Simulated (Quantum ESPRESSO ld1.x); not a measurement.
All-electron atom: Ra+ in [Rn] 7s1 (the NIST ground configuration). All-electron calculation, Dirac Kohn-Sham, relativistic LDA (MacDonald-Vosko exchange, VWN5 correlation), spin-unpolarised, spherical densities, point nucleus. Program: ld1.x of Quantum ESPRESSO 7.5.

Normalised radial functions P(r) = r R(r) (large component), r in bohr:

r	5d5/2	6s1/2
0.003315	0.0003	0.1030
0.004565	0.0008	0.1127
0.006287	0.0020	0.1142
0.008657	0.0048	0.1009
0.01192	0.0112	0.0658
0.01642	0.0252	0.0044
0.02261	0.0541	-0.0773
0.03114	0.1085	-0.1523
0.04288	0.1987	-0.1697
0.05905	0.3192	-0.0776
0.08132	0.4207	0.1096
0.1111	0.3955	0.2430
0.153	0.1285	0.1306
0.2107	-0.3290	-0.2013
0.2902	-0.6209	-0.3303
0.3996	-0.3438	0.0479
0.5503	0.4219	0.4862
0.7578	1.0583	0.2734
1.044	1.0792	-0.4665
1.437	0.6530	-0.9199
1.979	0.2431	-0.7476
2.726	0.0523	-0.3362
3.753	0.0057	-0.0826
5.169	0.0002	-0.0098
7.118	0.0000	-0.0004
9.803	0.0000	0.0000
13.5	0.0000	0.0000

5d5/2: eigenvalue -72.476 eV, 2 radial nodes at r = 0.169, 0.467 bohr, <r> = 1.01 bohr, 90 % of the charge inside 1.48 bohr. 6s1/2: eigenvalue -40.553 eV, 5 radial nodes at r = 0.0167, 0.0682, 0.175, 0.388, 0.861 bohr, <r> = 1.68 bohr, 90 % of the charge inside 2.39 bohr.

Timing: the calculation behind this took 1.5 s (wall time) on one thread (processor not recorded).
